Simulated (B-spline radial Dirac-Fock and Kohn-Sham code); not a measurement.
# 5d3/2 photoionisation of Es⁷⁺ near threshold

System: Es⁷⁺ in the configuration [Rn] 5f6. The computed 5d3/2 threshold is 263.4 eV; without correlation, outer thresholds are uncertain by 1 to 2 eV. With an open shell the threshold is an average over the terms of the final ion.

Input file task.json (cfg lists n, l and occupation; rrms is the nuclear radius in fm):

```json
{"items": [{
  "Z": 99,
  "q": 7,
  "cfg": [[1, 0, 2], [2, 0, 2], [2, 1, 6], [3, 0, 2], [3, 1, 6], [3, 2, 10], [4, 0, 2], [4, 1, 6], [4, 2, 10], [4, 3, 14], [5, 0, 2], [5, 1, 6], [5, 2, 10], [5, 3, 6], [6, 0, 2], [6, 1, 6]],
  "A": 252,
  "rrms": 5.8505,
  "do": ["binding", "quiet", "photo", "scan"],
  "hv": [55.9, 56.9, 59.4, 87.1, 308.0, 634.0, 784.0, 1470.0, 1850.0, 2550.0, 3660.0, 10600.0, 16200.0, 18500.0, 19000.0, 45300.0, 47500.0, 54400.0, 56600.0, 77200.0, 89300.0, 114000.0, 152000.0]
}]}
```

Launch: `python xray_run.py task.json out`

Model: a relativistic central-field model (Hartree-Slater potential of the initial state, Latter tail, multipole expansion of the photon field, Dirac-Fock thresholds). Program: a radial B-spline solver. Interchannel coupling and autoionising resonances are not included, so magnitudes near threshold are approximate.

| kinetic energy (eV) | σ (Mb) | β |
| --- | --- | --- |
| 1.5 | 0.192 | 0.68 |
| 1.9 | 0.191 | 0.70 |
| 2.3 | 0.190 | 0.72 |
| 2.9 | 0.188 | 0.74 |
| 3.7 | 0.186 | 0.76 |
| 4.6 | 0.183 | 0.78 |
| 5.7 | 0.180 | 0.80 |
| 7.2 | 0.176 | 0.81 |
| 9.0 | 0.171 | 0.82 |
| 11.2 | 0.165 | 0.82 |
| 14.0 | 0.159 | 0.80 |
| 17.5 | 0.153 | 0.77 |
| 21.9 | 0.147 | 0.72 |
| 27.4 | 0.141 | 0.65 |
| 34.2 | 0.131 | 0.51 |
| 42.8 | 0.122 | 0.32 |
| 53.5 | 0.113 | 0.08 |
| 66.9 | 0.105 | -0.20 |
| 83.7 | 0.0988 | -0.49 |
| 104.7 | 0.0951 | -0.74 |
| 130.9 | 0.0939 | -0.89 |
| 163.6 | 0.0944 | -0.91 |
| 204.6 | 0.0957 | -0.82 |
| 255.8 | 0.0964 | -0.64 |
| 319.9 | 0.0958 | -0.41 |
| 400.0 | 0.0929 | -0.16 |

The cross section has a minimum of 0.094 Mb near 131 eV kinetic energy, a Cooper minimum, where a dipole matrix element changes sign; it needs a radial node in the bound orbital. It is largest at the lowest energy, 0.192 Mb. β ranges from -0.91 (at 163.6 eV) to 0.82.

Run: 12 s of CPU time on 1 thread of Neoverse-N1 (shared host), peak memory 0.44 GiB.
